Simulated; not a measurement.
`C[Si](O)(Br)O[SiH3]` → `[CH2]` (triplet) + `O[SiH](Br)O[SiH3]`  (formal loss of a carbene)

Calculated with an electronic-structure code (gas phase, PBE0-D4/def2-TZVP geometries, no zero-point term in ΔE). CCSD(T)/CBS adds triple-zeta CCSD(T) − MP2 to the extrapolated MP2 energy (def2 sets, frozen cores). This one scheme is used for every species. Functionals use def2-TZVPP. Triplets are unrestricted, without spin–orbit coupling. For Br outer-core shells are correlated without core-valence functions, which leaves a few kJ/mol of doubt a bond. Scalar relativity is left out up to krypton. One conformer a species, not always the lowest.

**Question.** Is it downhill or uphill in electronic energy at CCSD(T)/CBS, and by how much? (An estimate is asked.)

**Answer.** The calculation gave: Uphill: ΔE = +492.9 kJ/mol.

**Question.** What do these levels give: LDA (SPW92), PBE0, r2SCAN0, LC-ωPBE, HF/def2-TZVPP, CCSD/def2-TZVPP? (An estimate is asked.)

**Answer.** Computed: LDA (SPW92) 565.3, PBE0 484.2, r2SCAN0 466.8, LC-ωPBE 482.0, HF/def2-TZVPP 339.0, CCSD/def2-TZVPP 468.9 kJ/mol.

Largest T1 diagnostic among the species: 0.011.

Leaving LDA and LC-ωPBE aside and taking each functional with its dispersion term where it has one, the values, not all of them listed here, spread over 32.9 kJ/mol, from r2SCAN0-D4 to ωB97X-V. LDA lies +74.5 kJ/mol from PBE without D4. In def2-TZVPP, CCSD(T) changes the Hartree–Fock value by +141.7 kJ/mol (the triples alone add +11.7 kJ/mol) and MP2 changes it by +156.1 kJ/mol. The D4 term adds +13.9 kJ/mol with B3LYP and +7.7 kJ/mol with PBE0; it sums over pairs of atoms, weighted by their polarisabilities, and B3LYP, whose exchange is more repulsive, gets the larger term.

B3LYP here is the variant with VWN-RPA as its local correlation; programs differ in this.

Wall times of runs on species here (3 to 13 atoms): PBE0-D4/def2-TZVPP single point (3 runs), 0.5 to 14 s each on 2 to 4 threads, plus one NVIDIA H100 GPU for one of the runs; PBE0-D4/def2-TZVP vibrational analysis (2 runs), 1.9 s to 3 min each on 2 to 4 threads. They ran on AMD EPYC 7B13 or AMD EPYC 7R13 (where recorded). Some hosts and some GPUs were shared, so the times are rough. The program was a development build.
